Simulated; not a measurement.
Computed order of ionisation of gold. At each step one electron was removed from each of the four highest sub-shells of the ion before, moves of one valence electron (up to charge 6) and the configuration listed by NIST were tried, and the lowest configuration was kept. Level of theory: Dirac Kohn-Sham, relativistic LDA (MacDonald-Vosko exchange, VWN5 correlation), spin-unpolarised, spherical densities, finite nucleus; Fermi nuclear charge, rms radius of each element as measured or else 0.836 A^(1/3) + 0.57 fm (a radial shooting solver on a logarithmic mesh with Libxc functionals). Sub-shells are occupied by j as written (lower j first in brackets).

Au: lowest configuration found [Xe] 4f14 5d10 6s1; NIST configuration same; margin to the next tried (eV) 1.064; IE (eV) 9.723; NIST IE (eV) 9.226; kind exp.
Au+: lowest configuration found [Xe] 4f14 5d10; NIST configuration same; margin to the next tried (eV) 2.048; IE (eV) 20.852; NIST IE (eV) 20.20; kind exp.
Au2+: lowest configuration found [Xe] 4f14 5d(3/2: 4, 5/2: 5); NIST configuration same; margin to the next tried (eV) 1.714; IE (eV) 33.391; NIST IE (eV) 30; kind theory
Au3+: lowest configuration found [Xe] 4f14 5d(3/2: 4, 5/2: 4); NIST configuration same; margin to the next tried (eV) 1.855; IE (eV) 47.088; NIST IE (eV) 45; kind theory
Au4+: lowest configuration found [Xe] 4f14 5d(3/2: 4, 5/2: 3); NIST configuration same; margin to the next tried (eV) 2.001; IE (eV) 61.764; NIST IE (eV) 60; kind theory
Au5+: lowest configuration found [Xe] 4f14 5d(3/2: 4, 5/2: 2); NIST configuration same; margin to the next tried (eV) 2.150; IE (eV) 77.296; NIST IE (eV) 74; kind theory
Au6+: lowest configuration found [Xe] 4f14 5d(3/2: 4, 5/2: 1); NIST configuration same; margin to the next tried (eV) 2.304; IE (eV) 93.590; NIST IE (eV) 94; kind theory
Au7+: lowest configuration found [Xe] 4f14 5d(3/2: 4, 5/2: 0); NIST configuration same; margin to the next tried (eV) 2.460; IE (eV) 113.19; NIST IE (eV) 112; kind theory
Au8+: lowest configuration found [Xe] 4f14 5d(3/2: 3, 5/2: 0); NIST configuration same; margin to the next tried (eV) 54.557; IE (eV) 131.14; NIST IE (eV) 130; kind theory
Au9+: lowest configuration found [Xe] 4f14 5d(3/2: 2, 5/2: 0); NIST configuration same; margin to the next tried (eV) 55.687; IE (eV) 149.68; NIST IE (eV) 149; kind theory
Au10+: lowest configuration found [Xe] 4f14 5d(3/2: 1, 5/2: 0); NIST configuration same; margin to the next tried (eV) 56.817; IE (eV) 168.75; NIST IE (eV) 168; kind semi-emp.
Au11+: lowest configuration found [Xe] 4f14; NIST configuration same; margin to the next tried (eV) 57.949; IE (eV) 247.42; NIST IE (eV) 248; kind semi-emp.
Au12+: lowest configuration found [Kr] 4d10 4f14 5s2 5p(1/2: 2, 3/2: 3); NIST configuration same; margin to the next tried (eV) 20.549; IE (eV) 269.87; NIST IE (eV) 275; kind theory
Au13+: lowest configuration found [Kr] 4d10 4f14 5s2 5p(1/2: 2, 3/2: 2); NIST configuration same; margin to the next tried (eV) 21.223; IE (eV) 292.68; NIST IE (eV) 299; kind theory

Reference values: NIST Atomic Spectra Database (exp. = measured, semi-emp. = semi-empirical, theory = theoretical value adopted there). Spin polarisation and multiplet splitting are left out, so open shells lie too high by an amount that depends on their filling.

Beside tabulated values, note that spin-unpolarised runs miss the spin-polarisation part of the exchange energy of open shells.

Time and hardware: 15 timed runs behind this needed 0.33 to 12 s of wall time each (median 0.4 s), on one thread (processor not recorded).
